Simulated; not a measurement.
Reactions of CH₄OSeSi (`O=C([SiH3])[SeH]`).

Computed with an electronic-structure code on PBE0-D4/def2-TZVP structures; ΔE is electronic, products minus reactants. CCSD(T)/CBS is the MP2 limit (def2-TZVPP, def2-QZVPP) plus CCSD(T) − MP2 in def2-TZVPP, frozen cores. This one scheme is used for every species. DFT in def2-TZVPP. B3LYP here is the variant with VWN-RPA as its local correlation; programs differ in this. def2 core potentials past Kr. For Ge, Se, Sn outer-core shells are correlated without core-valence functions, which leaves a few kJ/mol of doubt a bond. Scalar relativity is left out up to krypton. Each species was taken in one conformer, which may not be the lowest.

```
                                                                           reaction  B3LYP-D4 (eV)  CCSD(T)/CBS(def2) (eV)
                                    `O=C([SiH3])[SeH]` + H₂S → `O=C(S)[SeH]` + SiH₄           0.05                    0.10
                        `O=C([SiH3])[SeH]` + `CBC=O` → `O=CB[SiH3]` + `CC(=O)[SeH]`           0.28                    0.26
                                `O=C([SiH3])[SeH]` + `NN` → `NN[SiH3]` + `O=C[SeH]`          -0.50                   -0.47
`O=C([SiH3])[SeH]` + `C[C](=O)[GeH2][F]` → `O=[C]([SiH3])[GeH2][F]` + `CC(=O)[SeH]`           0.14                    0.15
                                         `O=C([SiH3])[SeH]` → `O=C[SeH]` + `[SiH2]`           2.34                    2.38
                `O=C([SiH3])[SeH]` + `N[SiH](O)S` → `N[SiH](O)S[SiH3]` + `O=C[SeH]`          -0.71                   -0.73
         `O=C([SiH3])[SeH]` + `[SH][SnH2][SH]` → `[SH][SnH2][SeH]` + `O=C([SiH3])S`          -0.20                   -0.21
                                    `O=C([SiH3])[SeH]` + H₂O → `O=C(O)[SeH]` + SiH₄          -0.26                   -0.16
         `O=C([SiH3])[SeH]` + `[OH][GeH2][OH]` → `[OH][GeH2][O][SiH3]` + `O=C[SeH]`          -1.16                   -1.15
                                              `O=C([SiH3])[SeH]` → `C1O[SiH2][Se]1`          -1.33                   -1.61
```

Largest T1 diagnostic: 0.021, for `O=CB[SiH3]`.

Wall-clock times of runs on species here (3 to 12 atoms): PBE0-D4/def2-TZVPP single point (23 runs), 0.2 to 7 s each on 2 to 4 threads; CCSD(T)/def2-QZVPP single point (5 runs), 1.4 s to 3.7 min each on 2 threads; PBE0-D4/def2-TZVP relaxation (23 runs), 0.6 s to 2.2 min each on 2 to 4 threads; PBE0-D4/def2-TZVP vibrational analysis (19 runs), 0.8 s to 5.1 min each on 2 to 4 threads. They ran on various AMD EPYC, Arm Neoverse and Intel Xeon processors (where recorded). Some hosts were shared with other jobs. The program was a development build.
